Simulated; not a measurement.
Ideal-gas functions of CH$_{4}$Ga$_{2}$ (`[CH2]1[GaH][GaH]1`) at 500 K and 1 bar, from a frequency run at PBE0-D4/def2-TZVP.

Molar mass 155.49 g/mol, point group C1 (symmetry number 1), electronic degeneracy 1, moments of inertia 39.813, 214.24, 250.826 u Å². Harmonic wavenumbers (cm⁻¹, unscaled): 151, 231, 303, 362, 449, 508, 527, 631, 710, 802, 1347, 1911, 1967, 2942, 3132.

Use S(trans) = R[1.5 ln M + 2.5 ln T − 1.1517]; rotational temperatures θ = 24.2544 K / I; S(rot) = R[ln(√π/σ · √(T³/θAθBθC)) + 1.5]; for each mode x = 1.438777 ν̃/T, S = R[x/(eˣ − 1) − ln(1 − e⁻ˣ)] and H = RT x/(eˣ − 1); 1 cm⁻¹ = 0.0119627 kJ/mol; R = 8.31446 J/(mol·K).

Task: By hand: the entropy, in J/(mol·K).

Result: Translation 182.5. Rotation: θ = 0.6092, 0.1132, 0.0967 K, giving 115.6. Vibration, mode by mode: 15.31, 11.86, 9.71, 8.34, 6.74, 5.86, 5.61, 4.41, 3.68, 2.99, 0.86, 0.22, 0.19, 0.02, 0.01, in all 75.8. Electronic 0.0. Sum 373.9 J/(mol·K).

Task: By hand: H − E and G − E in kJ/mol, counted from the electronic energy.

Result: Zero-point energy ½ × 15973 × 0.0119627 = 95.5; thermal vibration 21.2; translation, rotation and pV give 4 RT = 16.6. H − E = 133.3 kJ/mol, and G − E = 133.3 − 500 × 373.9/1000 = -53.6 kJ/mol.

Vibration gives 20 % of the entropy. The sum counts one conformer and one mirror image; others add a mixing term.

Wall times of runs on this molecule (7 atoms): PBE0-D4/def2-TZVP relaxation, 35 s; PBE0-D4/def2-TZVP vibrational analysis, 97 s. They ran on 2 threads of Arm Neoverse V2. The hosts were shared, and the program was a development build.
